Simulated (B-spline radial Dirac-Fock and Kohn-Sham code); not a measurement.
**Form factor and incoherent scattering function of Mt¹⁰⁸⁺**

System: meitnerium as Mt¹⁰⁸⁺, 1s1 (predicted ground configuration).

These are calculated numbers from an atomic code on a B-spline grid; the model is relativistic Hartree-Fock (Dirac-Fock) wave functions, averaged over the configuration. f₀ is the Fourier transform of the spherical electron density, S the Waller-Hartree incoherent function, and s = sin θ/λ.

```tsv
s (Å⁻¹)	f₀	S
0	1.000	0.000
0.05	1.000	0.000
0.1	1.000	0.000
0.15	1.000	0.000
0.2	1.000	0.000
0.25	1.000	0.000
0.3	1.000	0.000
0.35	1.000	0.000
0.4	1.000	0.000
0.45	1.000	0.000
0.5	1.000	0.001
0.6	1.000	0.001
0.7	0.999	0.001
0.8	0.999	0.001
0.9	0.999	0.002
1	0.999	0.002
1.1	0.999	0.003
1.2	0.998	0.003
1.4	0.998	0.004
1.6	0.997	0.006
1.8	0.996	0.007
2	0.996	0.009
2.5	0.993	0.014
3	0.990	0.020
3.5	0.986	0.027
4	0.982	0.035
5	0.973	0.054
6	0.961	0.076
```

f₀ starts at the number of electrons, 1. The sum of ⟨r²⟩ over the electrons is 0.0001516 bohr².
